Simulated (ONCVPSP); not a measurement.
# Logarithmic derivatives: polonium (Po), ONCV

polonium, optimised norm-conserving Vanderbilt (ONCV), made with ONCVPSP 4.0.1 (PW91, fully relativistic). Core [Kr] 4d10 4f14, reference 5s2 5p6 5d10 6s2 6p4. Waves: 5s+6s: rc 1.35 bohr, ncon 4, nbas 9, qcut 8.3 1/bohr, 2 projectors; 5p+6p: rc 1.25 bohr, ncon 4, nbas 7, qcut 8.9 1/bohr, 2 projectors; 5d: rc 1.65 bohr, ncon 5, nbas 10, qcut 8.5 1/bohr, 1 projector. Local part: polynomial inside 1.05 bohr (lpopt 4, dvloc0 -1 Ha). Core correction: Teter function, fcfact 3.25, rcfact 1.6.

Open shells are filled in proportion to 2j + 1.

The phase is arctan(r·R′/R) of the radial function R(r), unwrapped; energies in Ha, scanned from -8 to 5 Ha. A pole is an energy at which the radial function vanishes at the test radius. The pseudo phase is shifted by a multiple of π to meet the all-electron one at the reference energy, and phase errors are pseudo minus all-electron; the curves can meet again beyond the range given. Levels narrower than the energy grid can be missing from the lists of poles.

```json
{"channel": "s", "radius (bohr)": "1.37", "reference energy (Ha)": "-0.62", "poles, all-electron": "-5.77", "poles, pseudo": "-5.77", "unbroken range about the reference energy with phases within 0.05 rad": "the whole range", "phase error 1 Ha above the reference energy (rad)": "-0.001"}
{"channel": "p3/2", "radius (bohr)": "1.27", "reference energy (Ha)": "-0.19", "poles, all-electron": "-1.76", "poles, pseudo": "-1.76", "unbroken range about the reference energy with phases within 0.05 rad": "the whole range", "phase error 1 Ha above the reference energy (rad)": "-0.000"}
{"channel": "p1/2", "radius (bohr)": "1.27", "reference energy (Ha)": "-0.27", "poles, all-electron": "-3.38", "poles, pseudo": "-3.38", "unbroken range about the reference energy with phases within 0.05 rad": "the whole range", "phase error 1 Ha above the reference energy (rad)": "-0.000"}
{"channel": "d5/2", "radius (bohr)": "1.68", "reference energy (Ha)": "-1.16", "poles, all-electron": "-0.42", "poles, pseudo": "-0.42", "unbroken range about the reference energy with phases within 0.05 rad": "below 1.9", "phase error 1 Ha above the reference energy (rad)": "-0.002"}
{"channel": "d3/2", "radius (bohr)": "1.68", "reference energy (Ha)": "-1.29", "poles, all-electron": "-0.62", "poles, pseudo": "-0.63", "unbroken range about the reference energy with phases within 0.05 rad": "below 1.9", "phase error 1 Ha above the reference energy (rad)": "-0.001"}
```

Phases in the d3/2 channel:

```json
{"E (Ha)": "-7.96", "all-electron": "1.383", "pseudo": "1.383"}
{"E (Ha)": "-7.24", "all-electron": "1.370", "pseudo": "1.370"}
{"E (Ha)": "-6.52", "all-electron": "1.354", "pseudo": "1.354"}
{"E (Ha)": "-5.80", "all-electron": "1.334", "pseudo": "1.333"}
{"E (Ha)": "-5.08", "all-electron": "1.306", "pseudo": "1.306"}
{"E (Ha)": "-4.36", "all-electron": "1.266", "pseudo": "1.266"}
{"E (Ha)": "-3.64", "all-electron": "1.200", "pseudo": "1.199"}
{"E (Ha)": "-2.92", "all-electron": "1.061", "pseudo": "1.060"}
{"E (Ha)": "-2.20", "all-electron": "0.558", "pseudo": "0.554"}
{"E (Ha)": "-1.48", "all-electron": "-1.073", "pseudo": "-1.074"}
{"E (Ha)": "-0.76", "all-electron": "-1.532", "pseudo": "-1.533"}
{"E (Ha)": "-0.04", "all-electron": "-1.695", "pseudo": "-1.697"}
{"E (Ha)": "0.68", "all-electron": "-1.822", "pseudo": "-1.828"}
{"E (Ha)": "1.40", "all-electron": "-1.996", "pseudo": "-2.015"}
{"E (Ha)": "2.12", "all-electron": "-2.370", "pseudo": "-2.449"}
{"E (Ha)": "2.84", "all-electron": "-3.328", "pseudo": "-3.519"}
{"E (Ha)": "3.56", "all-electron": "-4.105", "pseudo": "-4.197"}
{"E (Ha)": "4.28", "all-electron": "-4.382", "pseudo": "-4.432"}
{"E (Ha)": "5.00", "all-electron": "-4.508", "pseudo": "-4.544"}
```

Time and hardware: the ONCVPSP run behind this took 6.2 s (wall time) on one thread (processor not recorded).
